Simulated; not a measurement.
Total energies of NbCl2Me3 (C3H9Cl2Nb) from the program at PBE-D4/def2-TZVP, gas phase (1 Eh = 27.2114 eV = 2625.5 kJ/mol). The reference geometry is relaxed at r2SCAN-D4/def2-SVP.

```xyz
15

Nb    0.006    0.005   -0.008
Cl    1.289    0.938   -1.721
Cl   -1.276   -0.930    1.706
C    -1.168    1.796    0.106
H    -2.047    1.622   -0.544
H    -0.616    2.671   -0.271
H    -1.520    1.987    1.131
C     1.758   -0.209    1.209
H     1.707   -1.112    1.837
H     1.778    0.679    1.869
H     2.679   -0.224    0.605
C    -0.589   -1.586   -1.316
H     0.167   -2.383   -1.187
H    -0.589   -1.266   -2.370
H    -1.578   -1.989   -1.047
```

```tsv
state	geometry	energy (Eh)
charge 0 singlet	reference	-1096.78934
charge 1 doublet	reference	-1096.43800
free Nb atom (sextet)	–	-56.83927
free Cl atom (doublet)	–	-459.95840
free C atom (triplet)	–	-37.79597
free H atom (doublet)	–	-0.49962
```

In the def2 sets Nb takes a core potential; there is no spin–orbit coupling.

Question: Work out the vertical ionisation energy to the doublet.

Answer: E(charge 1 doublet) − E(charge 0 singlet) = -1096.43800 − (-1096.78934) = 0.35134 Eh = 9.56 eV. For comparison, −ε of the highest occupied level is 6.98 eV at this level, 2.58 eV less.

Question: What is the binding energy per atom against free atoms?

Answer: Atoms: 1 × (-56.83927) + 2 × (-459.95840) + 3 × (-37.79597) + 9 × (-0.49962) = -1094.64056 Eh. Binding: -1094.64056 − (-1096.78934) = 2.14878 Eh = 58.47 eV, or 3.90 eV for each of 15 atoms (no zero-point energy, no counterpoise term).

At PBE-D4/def2-TZVP the gap within one spin of the charge 1 doublet nearly closes, so an electron or hole may be smeared out by delocalisation error.

Run times: of two timed runs behind this (PBE-D4/def2-TZVP single point; inputs of 15 atoms), the shorter took 5.5 s of wall time and the longer 15 s, on 2 threads of AMD EPYC 7R13. Launch command: `dft run in.yaml --threads 2 --pin off --events-out ev --progress --plain --max-ram 32768MiB --backend cpu`. The hosts were shared with other jobs. The program was a development build.
